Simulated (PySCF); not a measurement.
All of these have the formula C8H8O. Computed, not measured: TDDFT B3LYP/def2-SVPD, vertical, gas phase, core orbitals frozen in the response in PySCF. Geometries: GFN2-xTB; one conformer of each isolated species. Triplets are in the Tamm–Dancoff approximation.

A. `C1c2ccccc2CO1`
B. `Cc1cccccc1=O`
C. `c12c(C1)c(CO)ccc2`

Lowest singlet levels (six at most, fewer where fewer were computed) with oscillator strengths:

1. 5.13 eV (f 0.042); 5.59 eV (f 0.012); 5.73 eV (f 0.001); 5.97 eV (f 0.004); 6.16 eV (f 0.007); 6.18 eV (f 0.188); T1 4.04 eV
2. 5.10 eV (f 0.028); 5.61 eV (f 0.035); 5.85 eV (f 0.010); 6.24 eV (f 0.044); 6.25 eV (f 0.016); 6.64 eV (f 0.000); T1 4.15 eV
3. 3.48 eV (f 0.000); 3.73 eV (f 0.000); 3.83 eV (f 0.093); 4.49 eV (f 0.070); 5.97 eV (f 0.396); 6.02 eV (f 0.000); T1 2.45 eV

Question: Match each spectrum to its molecule.

Answer: 1 = C, 2 = A, 3 = B.
- A: S1 at 5.10 eV, HOMO→LUMO (83%), HOMO-1→LUMO+1 (17%); Löwdin shares by element: HOMO carbon 32% or more, oxygen 19% (atoms not listed hold the other 49%); LUMO carbon 64% or more (atoms not listed hold the other 36%); HOMO -6.60 and LUMO -0.67 eV.
- B: S1 at 3.48 eV, HOMO-1→LUMO (100%); Löwdin shares by element: HOMO carbon 40% or more, oxygen 21% (atoms not listed hold the other 40%); LUMO carbon 66% or more (atoms not listed hold the other 34%); HOMO -6.63 and LUMO -2.42 eV; point group Cs, 3 of its 6 listed states under f = 0.0005.
- C: S1 at 5.13 eV, HOMO→LUMO (72%), HOMO-1→LUMO+1 (22%); Löwdin shares by element: HOMO carbon 70% or more (atoms not listed hold the other 30%); LUMO carbon 58% or more (atoms not listed hold the other 42%); HOMO -6.74 and LUMO -0.80 eV.
A and C have S1 within 0.03 eV of each other; their strongest listed levels stand at 6.24 eV (f 0.044) and 6.18 eV (f 0.188).

Run times: 3 timed runs behind this (TDDFT B3LYP/def2-SVPD; inputs of 17 atoms) needed 40 to 58 s of wall time each, on one thread (processor not recorded).
